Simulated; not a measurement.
`CCOCN` and `NCOC[SiH3]` differ in one atom or group.

PBE0-D4/def2-TZVP geometries, multiplicity 1. Each molecule was computed in one conformer, which needn't be the lowest.

| property | `CCOCN` |
| --- | --- |
| LUMO energy (B3LYP/def2-TZVPP) / eV | 0.89 |
| HOMO energy (ωB97M-V/def2-TZVPP) / eV | -9.81 |
| HOMO energy (PBE0/def2-TZVPP) / eV | -7.37 |
| LUMO energy (ωB97M-V/def2-TZVPP) / eV | 2.65 |
| LUMO energy (PBE0/def2-TZVPP) / eV | 1.25 |
| HOMO–LUMO gap (PBE/def2-TZVPP) / eV | 6.21 |

What does the change do to each property? (Estimate.)

The calculation gave: 
```
                             property  `NCOC[SiH3]`  shift
  LUMO energy (B3LYP/def2-TZVPP) / eV          0.52  -0.37
HOMO energy (ωB97M-V/def2-TZVPP) / eV         -9.83  -0.02
   HOMO energy (PBE0/def2-TZVPP) / eV         -7.42  -0.05
LUMO energy (ωB97M-V/def2-TZVPP) / eV          2.27  -0.38
   LUMO energy (PBE0/def2-TZVPP) / eV          0.83  -0.42
  HOMO–LUMO gap (PBE/def2-TZVPP) / eV          5.96  -0.25
```

With PBE0 the HOMO falls by 0.05 eV and the LUMO falls by 0.42 eV, so the gap narrows by about 0.37 eV. PBE moves the HOMO by -0.17 eV and ωB97M-V by -0.02 eV.

B3LYP here is the variant with VWN-RPA as its local correlation; programs differ in this.

Positive LUMOs are unbound, so they and the gaps depend on the basis.

Wall times of runs on species here (14 atoms): PBE0-D4/def2-TZVPP single point (2 runs), 3.2 to 3.4 s each; wB97M-V/def2-TZVPP single point (2 runs), 12 to 13 s each; PBE0-D4/def2-TZVP relaxation (2 runs), 19 to 38 s each. They ran on 4 threads of Arm Neoverse V1 or Arm Neoverse V2. The hosts were shared, so the times are rough. The program was a development build.
